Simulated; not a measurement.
Relative stability

The two ends of one reaction step of CH₈AsBO, closed shell (PBE0-D4/def2-TZVP).

A:

```
12
angstrom
B -0.3735 0.0832 1.2237
O -0.1500 -1.2017 0.9052
C -1.0533 -1.9372 0.1089
H -1.4060 0.6197 0.9179
H 0.4622 0.6291 1.8881
H 2.6288 1.3623 -0.8682
As 1.1453 1.6480 -1.0261
H -1.2769 -2.8813 0.6096
H -0.5854 -2.1535 -0.8548
H -1.9809 -1.3816 -0.0573
H 1.2683 3.0298 -0.4075
H 1.3215 2.1833 -2.4396
```

B:

B1  (-0.203, 0.787, 0.968)
O2  (0.340, -0.704, 0.583)
C3  (-0.466, -1.455, -0.340)
H4  (-1.398, 0.660, 1.030)
H5  (0.344, 1.030, 2.011)
H6  (1.222, -0.571, 0.210)
As7  (0.385, 2.143, -0.483)
H8  (-1.408, -1.644, 0.166)
H9  (0.042, -2.393, -0.561)
H10  (-0.636, -0.874, -1.247)
H11  (1.831, 1.649, -0.608)
H12  (-0.054, 1.372, -1.728)
(Å)

Basis: def2-TZVPP; cores frozen in the correlated methods. Filled d shells of the heavier atoms are correlated. The def2 sets are not built for correlating such inner shells, so the correlated values are less sure here. B3LYP uses VWN-RPA correlation.

**Question.** Which structure is lower at CCSD(T), and by how much? (An estimate is asked for; the value comes from the calculation.)

**Answer.** By the calculation: A, by 13.56 kcal/mol (electronic energy, against the other). By their contacts, A is a complex of CH₅BO ([BH2][O][CH3]) + AsH₃ and B is CH₈AsBO ([CH3][OH][BH2][AsH2]).

All methods give the same order:

| method | E(B) − E(A) (kcal/mol) |
| --- | --- |
| SPW92 | 6.73 |
| PBE-D4 | 12.33 |
| BLYP-D4 | 17.69 |
| r2SCAN-D4 | 13.19 |
| B97M-V | 15.54 |
| PBE0-D4 | 11.72 |
| B3LYP-D4 | 16.80 |
| r2SCAN0-D4 | 12.54 |
| BHLYP-D4 | 16.81 |
| CAM-B3LYP-D4 | 16.21 |
| wB97X-V | 14.08 |
| wB97M-V | 14.02 |
| B2PLYP | 16.41 |
| PBE-QIDH | 11.61 |
| RPA on PBE | 14.82 |
| HF | 23.51 |
| MP2 | 12.11 |
| CCSD | 14.71 |
| CCSD(T) | 13.56 |

No T1 diagnostic of these runs exceeds 0.013.

Labels in which every atom is bracketed show which atoms are joined, not bond orders.

For scale, one of the runs: CCSD(T)/def2-TZVPP, 253 basis functions, launched by `dft run in.yaml --threads 8 --pin off --events-out ev --progress --plain --max-ram 19148MiB`. Time: 2.2 min of wall clock on 8 CPU threads of an Intel Xeon; the host was shared. Peak host memory: 5.8 GiB.
